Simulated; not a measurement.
Two members of one family (AlAs nanocrystals, H-capped), computed with an electronic-structure code in the gas phase. Binding counts from free atoms in the multiplicity of their measured ground term, without zero-point energy. The structures are stationary points that may keep the symmetry of their start.

First: Al10As10H30, cut from zinc blende (singlet, charge 0, r2SCAN-D4/def2-SVP geometry).

```xyz
50

Al    1.791   -1.626   -2.022
Al   -0.899    1.405   -4.280
Al   -1.679   -2.635   -0.417
Al   -3.862    0.642   -1.784
Al    2.987    2.373   -2.024
Al    1.469   -2.013    1.924
Al    3.669    2.065    1.831
Al   -0.299    1.183    0.091
Al   -3.677    0.107    2.738
Al   -0.159    1.122    4.166
As    0.756   -0.531   -4.036
As    3.710   -0.051   -1.806
As    0.305   -1.205   -0.098
As   -1.630    1.742   -1.902
As   -2.964   -1.669   -2.324
As   -3.348   -2.027    1.366
As    1.817    2.438    0.176
As    3.330   -0.398    2.430
As    0.050   -1.394    3.876
As   -1.611    1.416    2.162
H     2.149   -3.151   -2.282
H    -0.151    2.651   -4.913
H    -2.132    0.682   -4.998
H    -1.389   -4.194   -0.478
H    -4.880    1.173   -2.880
H    -4.300    0.347   -0.273
H     1.969    2.178   -3.243
H     4.227    3.365   -2.093
H     1.968   -3.519    1.862
H     5.002    1.992    0.951
H     3.562    2.945    3.145
H    -5.036    0.805    2.308
H    -3.423   -0.433    4.223
H     1.366    1.503    3.864
H    -0.888    1.513    5.521
H     1.939   -0.251   -4.931
H     0.209   -1.698   -4.830
H     4.683   -0.457   -2.887
H     4.569   -0.383   -0.612
H    -1.915    3.221   -1.753
H    -2.215   -1.800   -3.626
H    -4.062   -2.666   -2.610
H    -4.676   -2.396    0.749
H    -3.273   -3.193    2.330
H     1.391    3.880    0.345
H     4.573   -1.151    2.004
H     3.537   -0.550    3.919
H     0.701   -2.060    5.065
H    -1.244   -2.170    3.879
H    -2.019    2.873    2.179
```

```json
{"level": "PBE-D4/def2-SVP", "HOMO (eV)": "-6.23", "LUMO (eV)": "-2.36", "gap (eV)": "3.87", "binding per atom (eV)": "2.73"}
{"level": "PBE-D4/def2-TZVP", "HOMO (eV)": "-6.26", "LUMO (eV)": "-2.44", "gap (eV)": "3.82", "binding per atom (eV)": "2.71"}
{"level": "PBE0-D4/def2-SVP", "HOMO (eV)": "-7.26", "LUMO (eV)": "-1.68", "gap (eV)": "5.57", "binding per atom (eV)": "2.72"}
{"level": "PBE0-D4/def2-TZVP", "HOMO (eV)": "-7.26", "LUMO (eV)": "-1.74", "gap (eV)": "5.51", "binding per atom (eV)": "2.71"}
```

Second: Al13As13H30, cut from zinc blende (singlet, charge 0, r2SCAN-D4/def2-SVP geometry).

Cartesian coordinates in Å:
```
Al -2.658 1.389 1.010
Al -2.332 -2.435 2.763
Al -4.954 -1.907 -0.317
Al -1.807 -0.221 -2.588
Al -1.495 -4.021 -0.778
Al 0.007 0.957 4.253
Al -0.439 4.642 2.559
Al 0.345 2.901 -1.216
Al 2.962 2.445 2.061
Al 0.741 -0.730 0.502
Al 1.768 -2.379 -3.198
Al 3.886 0.695 -1.848
Al 1.344 1.264 -4.987
As -3.718 -0.789 1.584
As -1.522 2.396 2.984
As -1.247 -1.177 4.636
As -0.815 0.805 -0.553
As -0.480 -2.789 1.135
As -2.924 -2.293 -1.775
As 0.140 -0.751 -4.046
As 0.411 -4.316 -2.376
As 1.687 0.353 2.515
As 1.282 3.807 0.904
As 2.149 2.165 -2.766
As 4.606 1.769 0.296
As 2.543 -1.268 -1.106
H -3.712 2.393 0.380
H -2.987 -3.782 3.283
H -5.906 -0.843 -1.019
H -5.461 -3.328 0.199
H -2.836 0.733 -3.327
H -2.123 -5.419 -0.373
H 0.649 1.493 5.599
H -1.474 5.587 1.805
H 0.330 5.072 3.888
H -0.619 3.950 -1.914
H 3.702 3.028 3.337
H 2.950 -2.864 -4.135
H 5.137 0.308 -2.742
H 0.276 2.271 -5.602
H 2.616 0.741 -5.793
H -4.786 -0.456 2.605
H -2.628 2.675 3.980
H -2.307 -0.902 5.675
H -0.402 -2.121 5.460
H 0.510 -3.730 1.790
H -3.457 -2.972 -3.018
H -0.446 -1.456 -5.252
H -0.119 -5.048 -3.587
H 1.332 -5.405 -1.874
H 2.652 -0.622 3.154
H 2.066 5.039 0.500
H 2.919 3.424 -3.108
H 5.424 2.989 -0.056
H 5.719 0.959 0.922
H 3.498 -2.225 -0.427
```

Question: Estimate the same table for the second.

Answer: 
```csv
level,HOMO (eV),LUMO (eV),gap (eV),binding per atom (eV)
PBE-D4/def2-SVP,-6.11,-2.38,3.74,2.86
PBE-D4/def2-TZVP,-6.14,-2.43,3.71,2.85
PBE0-D4/def2-SVP,-7.12,-1.74,5.38,2.86
PBE0-D4/def2-TZVP,-7.11,-1.77,5.34,2.84
```

Wall-clock times with 50 to 56 atoms in the input: PBE-D4/def2-TZVP single point (3 runs), 9.5 to 20 s each; PBE-D4/def2-SVP single point (3 runs), 6.5 to 22 s each; PBE0-D4/def2-SVP single point (5 runs), 12 to 69 s each; PBE0-D4/def2-TZVP single point (5 runs), 15 to 82 s each; r2SCAN-D4/def2-SVP relaxation (2 runs), 56 s to 3.1 min each. They ran on one NVIDIA H100 GPU, with 5 to 11 threads of AMD EPYC 7R13. Launch command of the longest: `dft run in.yaml --threads 5 --pin off --events-out ev --progress --plain --max-ram 66560MiB --backend cuda --devices 0, --max-vram 37GiB`. This isn't a like-for-like benchmark. The hosts and some GPUs were shared, and the program was a development build.
